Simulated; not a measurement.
Consider the ligand exchange at a Ge–N bond: `[CH3][GeH]([F])[N]=C=O` + `CC(C)(C)N` → `[CH3][GeH]([F])[NH]C(C)(C)C` + `N=C=O`.

Calculated with an electronic-structure code (gas phase, PBE0-D4/def2-TZVP geometries, no zero-point term in ΔE). CCSD(T)/CBS adds triple-zeta CCSD(T) − MP2 to the extrapolated MP2 energy (def2 sets, frozen cores). This one scheme is used for every species. DFT in def2-TZVPP. For Ge outer-core shells are correlated without core-valence functions, which leaves a few kJ/mol of doubt a bond. Scalar relativity is left out up to krypton. Each species was taken in one conformer, which may not be the lowest.

`[CH3][GeH]([F])[N]=C=O`:

```xyz
10

C     1.586    0.357   -0.584
Ge   -0.333    0.284   -0.498
F    -0.881   -0.981   -1.557
N    -0.819   -0.231    1.184
C    -1.726   -0.774    1.755
O    -2.562   -1.293    2.375
H     1.962    1.094    0.126
H     1.991   -0.623   -0.329
H     1.907    0.629   -1.590
H    -1.125    1.538   -0.882
```

`CC(C)(C)N`:

Z-matrix (Å, degrees):
```
C
C 1 1.523
H 1 1.092 2 111.0
H 1 1.092 2 110.3 3 -120.7
H 1 1.094 2 110.8 3 119.7
C 2 1.523 1 110.0 3 61.6
C 2 1.530 1 109.8 3 -59.2
N 2 1.464 1 107.4 3 178.2
H 6 1.092 2 110.3 1 59.1
H 6 1.094 2 110.8 1 178.8
H 6 1.092 2 111.0 1 -61.6
H 7 1.094 2 110.6 1 -179.3
H 7 1.094 2 111.7 1 60.5
H 7 1.094 2 110.6 1 -59.7
H 8 1.014 2 110.0 1 179.4
H 8 1.014 2 110.0 1 62.3
```

`[CH3][GeH]([F])[NH]C(C)(C)C`:

Cartesian coordinates in Å:
```
C -0.676 3.348 0.239
Ge -0.509 1.672 -0.711
F -2.145 1.186 -1.148
N 0.240 0.444 0.394
C 0.332 -0.996 0.141
C -0.979 -1.697 0.502
C 0.646 -1.229 -1.330
C 1.466 -1.549 0.999
H -1.256 3.203 1.152
H 0.309 3.738 0.501
H -1.191 4.077 -0.386
H 0.214 1.733 -2.061
H 0.052 0.631 1.370
H -1.802 -1.295 -0.093
H -1.216 -1.542 1.558
H -0.913 -2.774 0.327
H 0.789 -2.295 -1.518
H 1.557 -0.703 -1.623
H -0.174 -0.892 -1.971
H 1.571 -2.628 0.862
H 2.411 -1.068 0.738
H 1.272 -1.365 2.059
```

`N=C=O`:

Cartesian coordinates in Å:
```
N 0.033 0.453 -0.617
C -0.246 -0.351 0.242
O -0.628 -1.153 0.988
H 0.840 1.051 -0.613
```

```tsv
species	revPBE-D4 energy (Eh)
`[CH3][GeH]([F])[N]=C=O`	-2385.42317
`CC(C)(C)N`	-213.85503
`[CH3][GeH]([F])[NH]C(C)(C)C`	-2430.54539
`N=C=O`	-168.72245
```

Task: Work out ΔE.

Result: ΔE = (-2430.54539) + (-168.72245) − (-2385.42317) − (-213.85503) = 0.01036 Eh = +27.2 kJ/mol. CCSD(T)/CBS gives +30.9 kJ/mol.

Largest T1 diagnostic among the species: 0.018.

In def2-TZVPP, CCSD(T) changes the Hartree–Fock value by −27.3 kJ/mol (the triples alone add −3.8 kJ/mol) and MP2 changes it by −27.3 kJ/mol. Leaving LDA and LC-ωPBE aside and taking each functional with its dispersion term where it has one, the values, not all of them listed here, spread over 12.4 kJ/mol, from revPBE-D4 to B2PLYP. LDA lies −13.1 kJ/mol from PBE without D4. From PBE to PBE0 (25 % exact exchange), in def2-TZVPP and without D4, ΔE moves by +4.3 kJ/mol.

Wall-clock times of runs on species here (4 to 22 atoms): revPBE-D4/def2-TZVPP single point (4 runs), 1 to 3.2 s each on 2 to 6 threads, plus one NVIDIA H100 GPU for one of the runs; PBE-D4/def2-TZVPP single point (4 runs), 1.2 to 4.4 s each on 2 to 6 threads, plus one NVIDIA H100 GPU for one of the runs; PBE0-D4/def2-TZVPP single point (4 runs), 1.1 to 6.5 s each on 2 to 6 threads, plus one NVIDIA H100 GPU for one of the runs; PBE0-D4/def2-TZVP relaxation (4 runs), 13 s to 2.7 min each on 2 to 6 threads, plus one NVIDIA H100 GPU for one of the runs; PBE0-D4/def2-TZVP vibrational analysis (3 runs), 16 s to 5.1 min each on 2 to 4 threads; CCSD(T)/def2-TZVPP single point (4 runs), 3.2 s to 10 min each on 2 to 6 threads, plus one NVIDIA H100 GPU for one of the runs. The processor was Arm Neoverse V2 (where recorded). Some hosts and some GPUs were shared, and the program was a development build.
